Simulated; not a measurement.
Results of a calculation; reference values are marked as such.
All-electron atom: the plutonium ion Pu+ in [Rn] 5f6 7s1.

Code: a radial shooting solver on a logarithmic mesh with Libxc functionals. Model: scalar-relativistic Kohn-Sham, LDA (Slater exchange, Perdew-Wang correlation), spin-polarised, spherical densities, finite nucleus; open shells are filled with parallel spins first (spin-orbit coupling, left out, can overturn this in heavy ions); Fermi nuclear charge, rms radius 5.8948 fm.

Energy parts (eV):
| part | energy |
|---|---|
| total | -803676.86 |
| kinetic | 952093.36 |
| electron-nucleus | -2040858.14 |
| Hartree | 298047.63 |
| exchange-correlation | -12959.70 |

Orbitals (lengths in bohr, moments of r in powers of bohr):
orbital  occ.  eigenvalue (eV)      <r>
1s up       1        -122090.7  0.01323
1s down     1        -122090.7  0.01323
2s up       1        -23024.45  0.05553
2s down     1        -23024.42  0.05553
2p up       3        -19006.81  0.05201
2p down     3        -19006.78  0.05201
3s up       1        -5857.070   0.1433
3s down     1        -5856.514   0.1433
3p up       3        -4747.101   0.1480
3p down     3        -4746.526   0.1479
3d up       5        -3810.571   0.1347
3d down     5        -3810.108   0.1347
4s up       1        -1513.274   0.3096
4s down     1        -1512.855   0.3096
4p up       3        -1150.704   0.3343
4p down     3        -1150.315   0.3343
4d up       5        -795.4551   0.3464
4d down     5        -795.0293   0.3463
4f up       7        -422.7194   0.3406
4f down     7        -422.1244   0.3404
5s up       1        -343.3126   0.6398
5s down     1        -341.4115   0.6385
5p up       3        -229.7568   0.7217
5p down     3        -227.3407   0.7198
5d up       5        -113.0448   0.8449
5d down     5        -110.1215   0.8424
5f up       6          -9.2997    1.395
5f down     0          -6.3622    1.466
6s up       1         -56.3928    1.413
6s down     1         -53.3763    1.423
6p up       3         -29.6218    1.766
6p down     3         -27.2035    1.791
7s up       1          -9.5960    3.682
7s down     0          -8.3960    3.823

The highest occupied level is 5f up at -9.300 eV. The spin density at the nucleus is 186.9 e/bohr^3 (1s 0.6, 2s -2.4, 3s -11.4, 4s 8.5, 5s -51.3, 6s 35.8, 7s 207.0). The density falls to 0.001 e/bohr^3 at r = 4.54 bohr. Spin moment in Bohr magnetons: 7. Summed over all electrons, <r^2> = 72.99 bohr^2, which gives a Langevin (diamagnetic) susceptibility term of -57.8 x 10^-6 cm^3/mol.

Time and hardware: the calculation behind this took 0.42 s of wall time on one thread (processor not recorded).
